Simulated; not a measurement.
Results of a calculation; reference values are marked as such.
The einsteinium ion Es3+, configuration [Xe] 4f14 5d10 5f10 6p6 6d2 (not the ground configuration). Code: a radial shooting solver on a logarithmic mesh with Libxc functionals. Model: scalar-relativistic Kohn-Sham, BLYP, spin-unpolarised, spherical densities, point nucleus.

Normalised radial functions P(r) = r R(r), r in bohr:

r              5p       7p
0.001119   0.0090   0.0016
0.001541   0.0149   0.0026
0.002122   0.0245   0.0042
0.0029     0.0395   0.0068
0.003993   0.0638   0.0110
0.005499   0.1014   0.0174
0.007512   0.1555   0.0267
0.01035    0.2318   0.0398
0.01425    0.3254   0.0558
0.01946    0.4135   0.0709
0.0268     0.4526   0.0774
0.03691    0.3622   0.0616
0.05043    0.0862   0.0139
0.06945   -0.3370  -0.0586
0.09564   -0.6184  -0.1054
0.1307    -0.3728  -0.0599
0.1799     0.4014   0.0743
0.2478     0.8836   0.1454
0.3385     0.2573   0.0141
0.4662    -1.0038  -0.1887
0.642     -1.4936  -0.1387
0.8841    -0.9452   0.1698
1.208     -0.3136   0.3412
1.663     -0.0492   0.1157
2.291     -0.0032  -0.3475
3.129     -0.0001  -0.6280
4.309     0.0000  -0.5140
5.935     0.0000  -0.2091
8.108     0.0000  -0.0404
11.17     0.0000  -0.0027

5p: eigenvalue -311.36 eV, 3 radial nodes at r = 0.0541, 0.154, 0.362 bohr, <r> = 0.654 bohr, 90 % of the charge inside 0.929 bohr. 7p (empty): eigenvalue -18.647 eV, 5 radial nodes at r = 0.0539, 0.152, 0.345, 0.751, 1.81 bohr, <r> = 3.60 bohr, 90 % of the charge inside 5.06 bohr.

Time and hardware: the calculation behind this took 0.27 s of wall time on one thread (processor not recorded).
